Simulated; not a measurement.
Species: Fl. Configuration: [Rn] 5f14 6d10 7s2 7d2 (a chosen configuration; the ground configuration is not known).

All-electron calculation, non-relativistic Kohn-Sham, exchange-only r2SCAN, spin-polarised, spherical densities, point nucleus; open shells are filled with parallel spins first (spin-orbit coupling, left out, can overturn this in heavy ions); meta-GGA in the generalised Kohn-Sham scheme; relativity is left out, which matters for an element this heavy. Program: a radial shooting solver on a logarithmic mesh with Libxc functionals.

Energy parts (Ry):
| part | energy |
|---|---|
| total | -85379.0111 |
| kinetic | 85379.0112 |
| electron-nucleus | -202222.1514 |
| Hartree | 32684.2486 |
| exchange | -1220.1195 |

Orbitals (lengths in bohr, moments of r in powers of bohr):
\begin{tabular}{lrrr}
orbital & occ. & eigenvalue (Ry) & <r^2> \\ \hline
1s up & 1 & -11534.22 & 0.0002343 \\
1s down & 1 & -11534.22 & 0.0002343 \\
2s up & 1 & -2093.830 & 0.003542 \\
2s down & 1 & -2093.830 & 0.003542 \\
2p up & 3 & -2039.266 & 0.002587 \\
2p down & 3 & -2039.266 & 0.002587 \\
3s up & 1 & -569.4413 & 0.02067 \\
3s down & 1 & -569.4412 & 0.02067 \\
3p up & 3 & -541.5445 & 0.01867 \\
3p down & 3 & -541.5444 & 0.01867 \\
3d up & 5 & -489.4261 & 0.01387 \\
3d down & 5 & -489.4259 & 0.01387 \\
4s up & 1 & -163.5303 & 0.08613 \\
4s down & 1 & -163.5302 & 0.08613 \\
4p up & 3 & -149.6632 & 0.08475 \\
4p down & 3 & -149.6632 & 0.08475 \\
4d up & 5 & -123.6073 & 0.08022 \\
4d down & 5 & -123.6072 & 0.08022 \\
4f up & 7 & -86.95803 & 0.06780 \\
4f down & 7 & -86.95787 & 0.06780 \\
5s up & 1 & -41.75192 & 0.3236 \\
5s down & 1 & -41.75174 & 0.3236 \\
5p up & 3 & -35.56035 & 0.3391 \\
5p down & 3 & -35.56016 & 0.3391 \\
5d up & 5 & -24.27463 & 0.3768 \\
5d down & 5 & -24.27443 & 0.3768 \\
5f up & 7 & -9.72611 & 0.4818 \\
5f down & 7 & -9.72579 & 0.4818 \\
6s up & 1 & -7.60257 & 1.387 \\
6s down & 1 & -7.60098 & 1.387 \\
6p up & 3 & -5.48296 & 1.608 \\
6p down & 3 & -5.48153 & 1.608 \\
6d up & 5 & -2.06784 & 2.484 \\
6d down & 5 & -2.06615 & 2.479 \\
7s up & 1 & -0.87305 & 8.997 \\
7s down & 1 & -0.85570 & 8.431 \\
7p up & 0 & -0.46969 & 13.85 \\
7p down & 0 & -0.40360 & 11.08 \\
7d up & 2 & -0.06904 & 52.01 \\
\end{tabular}

The highest occupied level is 7d up at -0.939 eV. The configuration is held as typed, so some empty levels lie below it. Summed over all electrons, <r^2> = 174.6 bohr^2, which gives a Langevin (diamagnetic) susceptibility term of -138 x 10^-6 cm^3/mol.

The run behind this took 0.25 s (wall time) on one thread (processor not recorded).
